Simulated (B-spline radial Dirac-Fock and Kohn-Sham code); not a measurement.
# Rn⁴⁵⁺: scattering cross sections and density moments

System: Rn⁴⁵⁺ in the configuration [Kr] 4d5.

Input file task.json (cfg lists n, l and occupation; rrms is the nuclear radius in fm):

```json
{"items": [{
  "Z": 86,
  "q": 45,
  "cfg": [[1, 0, 2], [2, 0, 2], [2, 1, 6], [3, 0, 2], [3, 1, 6], [3, 2, 10], [4, 0, 2], [4, 1, 6], [4, 2, 5]],
  "A": 222,
  "rrms": 5.6915,
  "do": ["scatter"],
  "s": [0.0, 0.05, 0.1, 0.15, 0.2, 0.25, 0.3, 0.35, 0.4, 0.45, 0.5, 0.6, 0.7, 0.8, 0.9, 1.0, 1.1, 1.2, 1.4, 1.6, 1.8, 2.0, 2.5, 3.0, 3.5, 4.0, 5.0, 6.0],
  "pz": [0, 0.1, 0.2, 0.3, 0.4, 0.5, 0.6, 0.8, 1.0, 1.2, 1.4, 1.6, 1.8, 2.0, 2.5, 3.0, 4.0, 5.0, 7.0, 10.0, 15.0, 20.0, 30.0, 40.0, 60.0, 100.0],
  "hv_scatter": [1000, 2000, 8047.8, 10000, 20000, 50000, 100000, 500000]
}]}
```

Run with: `python xray_run.py task.json out`

Calculated with a radial atomic solver, using relativistic Hartree-Fock (Dirac-Fock) wave functions, averaged over the configuration.

| Property | Result |
| --- | --- |
| Sum of ⟨r⟩ | 7.695 bohr |
| Sum of ⟨r²⟩ | 2.241 bohr² |
| Sum of ⟨1/r⟩ | 620.20 per bohr |
| Langevin diamagnetic susceptibility | -1.77 × 10⁻⁶ cm³/mol |
| Lamb shielding (α²/3)Σ⟨1/r⟩ | 11010 ppm |

Coherent scattering is the Thomson cross section weighted by f₀², without anomalous dispersion; incoherent scattering is Klein-Nishina weighted by S. The Lamb formula is the non-relativistic shielding expression. Electron correlation is left out. A dash stands where the photon energy is too low for the impulse approximation behind that column.

```csv
hν (keV),coherent (b),incoherent (b),incoherent per electron (b)
1,1115,–,–
2,1107,–,–
8.0478,955.1,–,–
10,884.7,–,–
20,554.7,5.957,0.145
50,191.4,11.79,0.288
100,67.00,14.42,0.352
500,3.883,11.25,0.274
```

Incoherent scattering overtakes coherent scattering between 100 and 500 keV.
